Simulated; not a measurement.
`C=[CH][Ga]([F])[F]` + `C[SeH]` → `C[Se][Ga]([F])[F]` + `C=C` at 500 K and 1 bar (ligand exchange at a Ga–C bond).

Calculated with an electronic-structure code (gas phase, PBE0-D4/def2-TZVP geometries, no zero-point term in ΔE). CCSD(T)/CBS adds triple-zeta CCSD(T) − MP2 to the extrapolated MP2 energy (def2 sets, frozen cores). This one scheme is used for every species. For Ga, Se outer-core shells are correlated without core-valence functions, which leaves a few kJ/mol of doubt a bond. Scalar relativity is left out up to krypton. Each species was taken in one conformer, which may not be the lowest.

| species | CCSD(T)/CBS energy (Eh) | H − E (kJ/mol) | S (J/(mol·K)) |
| --- | --- | --- | --- |
| `C=[CH][Ga]([F])[F]` | -2201.50275 | 163.3 | 401.9 |
| `C[SeH]` | -2441.15625 | 142.1 | 299.3 |
| `C[Se][Ga]([F])[F]` | -4564.21286 | 158.2 | 458.1 |
| `C=C` | -78.48111 | 155.1 | 245.3 |

H − E and S are ideal-gas, rigid-rotor, harmonic terms from PBE0-D4/def2-TZVP, for one conformer and one mirror image of each species. 1 Eh = 2625.50 kJ/mol, R = 8.31446 J/(mol·K).

Problem. By hand: ΔE, ΔH, ΔS and ΔG.

Solution. ΔE = (-4564.21286) + (-78.48111) − (-2201.50275) − (-2441.15625) = -0.03497 Eh = -91.8 kJ/mol. Δ(H − E) = 158.2 + 155.1 − 163.3 − 142.1 = 7.9, so ΔH = -83.9 kJ/mol. ΔS = 458.1 + 245.3 − 401.9 − 299.3 = 2.2 J/(mol·K). ΔG = -83.9 − 500 × (2.2)/1000 = -85.0 kJ/mol.

Problem. By hand: the equilibrium constant, and the temperature at which ΔG would vanish if ΔH and ΔS stayed fixed.

Solution. log₁₀ K = −ΔG/(RT ln 10) = 8.9. ΔH and −TΔS have one sign here, so there is no such temperature.

The number of gas molecules stays the same, so ΔS is small and ΔH decides. A doubt of 5 kJ/mol in ΔE shifts log₁₀ K by 0.5 here. Other conformers and mirror images would add mixing entropy, several J/(mol·K) or more a flexible species. Modes under 60 cm⁻¹, often nearly free rotors, make the harmonic entropy too high. These are equilibria of isolated gas molecules and say nothing of rates. Largest T1 diagnostic: 0.014 (customary marks: 0.02 for closed shells, 0.045 for open ones).

ΔS is within the doubt of such terms, so its sign, and with it that verdict, could turn.

Wall times of runs on species here (6 to 8 atoms): PBE0-D4/def2-TZVP relaxation (4 runs), 2.9 to 43 s each; PBE0-D4/def2-TZVP vibrational analysis (4 runs), 12 s to 3 min each. They ran on 2 to 4 threads of various AMD EPYC, Arm Neoverse and Intel Xeon processors (where recorded). Some hosts were shared, and the program was a development build.
